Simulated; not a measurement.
Pr IV, 56 electrons, occupied as [Xe] 4f1.75 6p0.25 (fractional occupations, a model configuration).

Method: Dirac Kohn-Sham, OLYP, spin-unpolarised, spherical densities, finite nucleus; open shells fill j = l - 1/2 first; Fermi nuclear charge, rms radius 4.8919 fm; computed with a radial shooting solver on a logarithmic mesh with Libxc functionals.

Energy parts (eV):
| part | energy |
|---|---|
| total | -251543.92 |
| kinetic | 270540.90 |
| electron-nucleus | -611930.50 |
| Hartree | 95808.97 |
| exchange-correlation | -5963.30 |

Orbitals (lengths in bohr, moments of r in powers of bohr; <r^-3> diverges for s and p1/2):
orbital  occ.  eigenvalue (eV)  <r^-3>  small-component weight
1s1/2       2        -41803.75       -                4.78e-02
2s1/2       2        -6755.664       -                1.04e-02
2p1/2       2        -6387.419       -                1.04e-02
2p3/2       4        -5905.369    7508                9.80e-03
3s1/2       2        -1485.633       -                3.21e-03
3p1/2       2        -1329.004       -                3.15e-03
3p3/2       4        -1233.414    1530                2.97e-03
3d3/2       4        -960.2954   252.4                2.85e-03
3d5/2       6        -939.6636   228.7                2.80e-03
4s1/2       2        -322.3366       -                9.99e-04
4p1/2       2        -263.5625       -                9.32e-04
4p3/2       4        -242.7962   333.6                8.73e-04
4d3/2       4        -146.1470   46.00                7.26e-04
4d5/2       6        -142.4642   41.27                7.11e-04
5s1/2       2         -67.4659       -                2.29e-04
5p1/2       2         -50.9100       -                1.88e-04
5p3/2       4         -47.6779   51.77                1.74e-04
4f5/2    1.75         -32.8410   5.223                3.96e-04
4f7/2       0         -32.4227   5.083                3.91e-04
6p1/2    0.25         -17.8259       -                4.06e-05
6p3/2       0         -17.2481   9.421                3.88e-05

The highest occupied level is 6p1/2 at -17.826 eV. The configuration is held as typed, so some empty levels lie below it. The electron density at the nucleus is 4.169e+05 e/bohr^3. Summed over all electrons, <r^2> = 40.80 bohr^2, which gives a Langevin (diamagnetic) susceptibility term of -32.3 x 10^-6 cm^3/mol. The density falls to 0.001 e/bohr^3 at r = 3.64 bohr.

Cost: the run behind this took 0.12 s of wall time on one thread (processor not recorded).
